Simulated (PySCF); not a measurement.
Br4Sn, charge -1, doublet, geometry from GFN2-xTB (such geometries of metal compounds can be far from the true shape) (a state made from the parent by changing its charge; the spin is typed, not shown lowest) (core potentials on Sn); DF-HF/def2-SVP run with PySCF.

This input is right and runs as meant.

The PySCF input:
```python
from pyscf import gto, scf

mol = gto.Mole()
mol.atom = '''
Br
Sn 1 2.704481
Br 2 2.704481 1 109.471221
Br 2 2.704481 1 109.471221 3 -120.000000
Br 2 2.704481 1 109.471221 3 120.000000
'''
mol.basis = 'def2-svp'
mol.ecp = {'Sn': 'def2-svp'}
mol.charge = -1
mol.spin = 1
mol.verbose = 4
mol.build()

mf = scf.UHF(mol)
mf = mf.density_fit(auxbasis='def2-universal-jkfit')
mf.kernel()
```

It converges to -10502.01915 Eh.

Edit:
```diff
 mol.basis = 'def2-svp'
-mol.ecp = {'Sn': 'def2-svp'}
 mol.charge = -1
```

### Question
Predict the outcome of the edited job.

### Answer
The core potential that belongs to the basis was left out. The run ends without an error, but with the wrong result: -11935.18798 Eh against -10502.01915 Eh for the correct input (-1433.17 Eh). Signs: nuclear repulsion 2250.35 Eh in place of 1483.34 Eh; electrons (alpha, beta) 96, 95 in place of 82, 81; <S^2> 0.75 in place of 0.78.

Edit:
```diff
 mol.spin = 1
+mol.max_memory = 4
 mol.build()
```

### Question
Predict the outcome of the edited job.

### Answer
max_memory was typed in GB, but PySCF reads MB. The program accepts it and gives the same energy as the correct input, -10502.01915 Eh, so here the slip does no harm.

Edit:
```diff
 Br 2 2.704481 1 109.471221 3 -120.000000
-Br 2 2.704481 1 109.471221 3 120.000000
+Br 2 109.471221 1 2.704481 3 120.000000
 '''
```

### Question
What happens when this is run?

### Answer
Distance and angle are swapped in row 5. The run ends without an error, but with the wrong result: -10501.97766 Eh against -10502.01915 Eh for the correct input (26.03 kcal/mol). Signs: nuclear repulsion 913.86 Eh in place of 1483.34 Eh; <S^2> 0.76 in place of 0.78.

Edit:
```diff
 mol.charge = -1
-mol.spin = 1
+mol.spin = 3
 mol.build()
```

### Question
Predict the outcome of the edited job.

### Answer
The spin was typed as 3, another state of the same parity. The run doesn't converge: `SCF not converged.`.
